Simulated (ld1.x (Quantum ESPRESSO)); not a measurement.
## einsteinium: excitation energies, all-electron against TM

ld1.x (Quantum ESPRESSO) 7.5 input, shortened:

```
&input
   title='Es', zed=99., rel=1, dft='PZ', iswitch=3,
   config='[Rn] 5f11 6d0 7s2 7p0'
 /
 &inputp
   pseudotype=2, tm=.true., lloc=1,
   nlcc=.true., new_core_ps=.true., rcore=0.55
 /
4
6S  1  0   2.00   0.00  2.00  2.00  0.0
6D  3  2   0.00   0.00  3.60  3.60  0.0
5F  4  3  11.00   0.00  1.20  1.20  0.0
6P  2  1   6.00   0.00  1.85  1.85  0.0
 &test
   configts(1)='5f11 6s2 6p6 6d0 7s2 7p0'
 /
```

Occupied shells without a wave of their own: 7s. They enter only through the test configuration that unscreens the potential, and ld1.x also counts them in the model core charge.

Energies are relative to the spin-unpolarised reference configuration 5f11 6s2 6p6 6d0 7s2 7p0; without spin polarisation the order of configurations can differ from experiment. Spin-polarised rows fill each open shell by Hund’s rule, majority spin first. Not all tests gave a result: 1 of 9 tests not solved or not reliable.

ld1.x takes every shell without a wave as core, so the model core holds the 7s electrons as well and exchange and correlation see them twice. This cancels in the reference configuration, but the file is broken for other ones, and its errors say nothing about a proper core correction.

| valence configuration | charge | ΔE all-electron (eV) | error AE − PS (meV) |
| --- | --- | --- | --- |
| 5f11 6s2 6p6 6d0 7s1 7p0 | +1 | 6.936 | -746 |
| 5f11 6s2 6p6 6d0 7s0 7p0 | +2 | 19.681 | -2212 |
| 5f10 6s2 6p6 6d0 7s0 7p0 | +3 | 46.286 | -3299 |
| 5f11 6s2 6p5 6d0 7s2 7p0 | +1 | 29.798 | -109 |
| 5f10 6s2 6p6 6d1 7s1 7p0 | +1 | 13.354 | -847 |
| 5f12 6s2 6p6 6d0 7s0 7p0 | +1 | 6.938 | -1268 |
| 5f10 6s2 6p6 6d1 7s2 7p0 | 0 | 5.619 | +20 |
| 5f11 6s2 6p6 6d0 7s2 7p0 (spin-polarised) | 0 | -1.139 | +38 |

These tests converged, but a pseudo level misses the all-electron one widely, so the file describes the atom poorly there or has found another state: 5f11 6s2 6p6 6d0 7s0 7p0: empty 7s by 2.0 eV; 5f10 6s2 6p6 6d0 7s0 7p0: empty 7s by 2.7 eV.

The potential misses its own reference levels by up to 0.5 eV.

The run behind this took 3.4 s (wall time) on one thread (processor not recorded).
